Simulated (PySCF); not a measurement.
**Multinuclear NMR of C2H9F3SSi3**

Cartesian coordinates in Å; atom numbers follow the order of the lines, from 1:
```xyz
18

F     3.701   -0.762   -0.071
C     2.553   -0.136   -0.292
F     2.632    1.088    0.224
F     2.405    0.010   -1.610
S     1.251   -1.145    0.459
C    -0.281   -0.192    0.165
Si   -1.649   -1.429    0.669
Si   -0.619    0.239   -1.663
Si   -0.409    1.331    1.306
H    -2.954   -0.708    0.692
H    -1.344   -1.977    2.025
H    -1.698   -2.547   -0.319
H     0.142    1.451   -2.081
H    -0.278   -0.927   -2.526
H    -2.080    0.539   -1.777
H    -0.067    0.921    2.699
H    -1.820    1.828    1.260
H     0.490    2.429    0.855
```

Computed data (PySCF): PBE0/pcSseg-1 with gauge-including orbitals, coordinates at the PBE0-D3(BJ)/def2-SVP level. One computed conformer, equivalent nuclei averaged, isolated molecule, no relativistic terms.

(1) What are the ¹⁹F shifts?

(2) Predict the ²⁹Si NMR data.

(3) Where does ³³S resonate?

## Answers

(1) 
```
   atoms                environment  σ (ppm)  δ (ppm)
F1/F3/F4  fluorine of an SCF3 group    224.5    -35.9
```

Shieldings were converted by a linear fit to measured shifts: ¹⁹F (scatter 6.9 ppm rms, 7.7 ppm with the 5 outliers that the fit left out vs CFCl3, solution or neat liquid, with a term for F on sp3 carbon). Occasional misses reach two or three times the rms, and more in compound classes unlike the fitted ones.

On a 600 MHz spectrometer ¹⁹F resonates near 564.6 MHz, so 1 ppm is 564.6 Hz.

(2) 
```
      atoms               environment  σ (ppm)  δ (ppm)
Si7/Si8/Si9  silicon bonded to C, 3 H    404.3    -57.2
```

Shieldings were converted by a linear fit to measured shifts: ²⁹Si (scatter 9.7 ppm rms, 23.4 ppm with the 5 outliers that the fit left out vs TMS, solution or neat liquid). A few per cent of atoms miss by over 2 rms, more outside the fitted compound classes.

On a 400 MHz spectrometer ²⁹Si resonates near 79.5 MHz, so 1 ppm is 79.5 Hz.

(3) 
```tsv
atoms	environment	σ (ppm)	δ (ppm)
S5	sulfide sulfur	370.5	-199
```

Shieldings were converted by a linear fit to measured shifts: ³³S: δ = 138.96 − 0.913σ (rms 31.7 ppm, 19 shifts vs sulfate, solution or neat liquid). A few per cent of atoms miss by over 2 rms, more outside the fitted compound classes.

The PBE0/pcSseg-1 NMR shielding run behind this (18 atoms in its input) took 86 s on one thread of Arm Neoverse N1, with a peak memory of 1 GiB. The host was shared with other jobs, which can slow a run.
